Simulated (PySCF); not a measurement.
The complex [Ti(NCS)6]3- (charge -3) contains Ti(III), shell d1. The structure is a PBE0-D3(BJ)/def2-SVP, IEF-PCM water geometry optimised for multiplicity 2; coordination octahedral, point group C1, metal–donor distances 2.07–2.09 Å.

```
19

Ti    0.0000    0.0000    0.0000
N     0.0061    2.0910   -0.0058
C     0.0352    3.2716    0.0068
S     0.0731    4.8919    0.0232
N    -0.0003   -2.0912   -0.0015
C     0.0008   -3.2722    0.0041
S     0.0021   -4.8930    0.0114
N     0.0221   -0.0060    2.0714
C     0.0591   -0.0491    3.2530
S     0.1076   -0.1061    4.8646
N    -0.0111   -0.0018   -2.0737
C     0.0048    0.0039   -3.2564
S     0.0260    0.0112   -4.8699
N     2.0889    0.0040    0.0143
C     3.2700    0.0217    0.0101
S     4.8894    0.0448    0.0039
N    -2.0892   -0.0024   -0.0191
C    -3.2702   -0.0122   -0.0347
S    -4.8903   -0.0249   -0.0558
```

Method (PySCF 2.14, density fitting): CASSCF(1,5) with orbitals averaged over all microstates of the shell, strongly contracted NEVPT2 on the averaged canonical orbitals; basis x2c-TZVPall on the metal, x2c-SVPall elsewhere; spin-free X2C; IEF-PCM water; spin-orbit coupling by state interaction with the mean-field operator over all roots.

Problem. Which term lies lowest, and with what spin?

Solution. 2T2g-like (S = 1/2, orbital degeneracy 1), with 1.0 electrons in the lower (t2g-type) set and 0.0 in the upper (eg-type) set, by NEVPT2; the next part of the same split term lies only 117 cm⁻¹ higher, which doesn't decide their order.

Problem. List the excited states of the same spin.

Solution. By NEVPT2: 2T2g-like at 117 cm⁻¹; 2T2g-like at 126 cm⁻¹; 2Eg-like at 20814 cm⁻¹ (480 nm); 2Eg-like at 21543 cm⁻¹ (464 nm). The strongest, at 20814 cm⁻¹, has f = 1.2e-07.

Problem. What ligand-field parameters describe the result?

Solution. At NEVPT2 level: orbital energies 0, 117, 126, 20814, 21543 cm⁻¹; 10Dq = 21097 cm⁻¹ (difference of the means of the two sets); ζ = 138 cm⁻¹ (free ion 152).

Problem. What magnetic behaviour follows?

Solution. The ground doublet has g = 0.700, 0.756, 1.098. μeff is 1.91 μB at 300 K and 0.85 μB at 10 K; the spin-only value is 1.73 μB.

2T2g-like (117 cm⁻¹), 2T2g-like (126 cm⁻¹) lie within 300 cm⁻¹ of 2T2g-like at NEVPT2 level, inside the method's error: they are parts of one split term, whose order is undecided, and g values and low-temperature moments can hang on it. NEVPT2 lifts 2Eg-like from 18261 to 20814 cm⁻¹; on the d shell alone it tends to overshoot states that fill the eg-type orbitals. NEVPT2 on the d shell alone tends to put d–d bands too high for such charged or covalently bound ions. The geometry optimisation stopped short of its thresholds.

The job took 3.5 min on one thread of Arm Neoverse V2 (shared host), with 324 basis functions and a peak of 1.2 GiB, launched as `OMP_NUM_THREADS=1 python lf_run.py task.json out`.
